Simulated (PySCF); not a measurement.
PySCF input:

```python
from pyscf import gto, scf, dft

mol = gto.M(
    atom='''
    B    -0.81529244    0.05062749    0.12459122
    N     0.70866285   -0.07591415   -0.00727392
    H    -1.43644041   -0.13852978   -0.96916970
    H    -1.31670471    0.94637580   -0.62650059
    H    -1.41064413   -0.19461223    1.10905927
    H     1.02090447   -1.06805327    0.19048835
    H     1.19861233    0.54212873    0.69906683
    H     1.06009472    0.19095240   -0.97498284
    ''',
    basis='def2-tzvpd',
    charge=0,
    spin=2,
    verbose=4,
)

mf = dft.UKS(mol, xc='m06l').density_fit(auxbasis='def2-universal-jkfit')
mf.grids.level = 4
mf.conv_tol = 1e-9
mf.max_cycle = 100
mf.max_memory = 1500
mf.kernel()
if not mf.converged:
    mf = mf.newton()
    mf.kernel(mf.make_rdm1())
for _ in range(2):
    mo, _, stable, _ = mf.stability(return_status=True)
    if stable:
        break
    mf.kernel(mf.make_rdm1(mo, mf.mo_occ))
mf.analyze()
```

### Question
Predict the final energy.

### Answer
-83.02760 Eh (M06-L/def2-TZVPD).
